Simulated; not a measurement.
Values are calculated unless marked as measured or tabulated.
Nb II, configuration [Kr] 4d4. Level of theory: scalar-relativistic Kohn-Sham, AM05, spin-polarised, spherical densities, point nucleus; open shells are filled with parallel spins first (spin-orbit coupling, left out, can overturn this in heavy ions) (a radial shooting solver on a logarithmic mesh with Libxc functionals).

Unscreened Slater integrals over Kohn-Sham orbitals (hartree). They are taken over the spin-up orbitals.

integral,value
"F0(4d,4d)",0.44933
"F2(4d,4d)",0.21930
"F4(4d,4d)",0.14087
"F0(4d,4p)",0.53424
"F2(4d,4p)",0.24616
"G1(4d,4p)",0.29775
"G3(4d,4p)",0.17934
"F0(4d,4s)",0.55179
"G2(4d,4s)",0.20391
"F0(4d,3d)",0.62198
"F2(4d,3d)",0.094771
"F4(4d,3d)",0.038836
"G0(4d,3d)",0.029519
"G2(4d,3d)",0.032588
"G4(4d,3d)",0.024355
"F0(4p,4p)",0.68814
"F2(4p,4p)",0.36036
"F0(4p,4s)",0.72660
"G1(4p,4s)",0.49000
"F0(4p,3d)",0.89561
"F2(4p,3d)",0.20090
"G1(4p,3d)",0.064319
"G3(4p,3d)",0.061735
"F0(4s,4s)",0.77305
"F0(4s,3d)",0.98733
"G2(4s,3d)",0.080458
"F0(3d,3d)",2.1044
"F2(3d,3d)",1.0326
"F4(3d,3d)",0.65513

Derived for the open shells (J is the average intra-shell exchange parameter used in DFT+U). 4d: Racah B = F2/49 - 5 F4/441 = 0.002878 hartree, C = 35 F4/441 = 0.01118 hartree, C/B = 3.88, F4/F2 = 0.642, J = (F2 + F4)/14 = 0.02573 hartree.

Timing: the run behind this needed 0.2 s of wall time on one thread of Arm Neoverse V2. The host was shared with other jobs, which can slow a run.
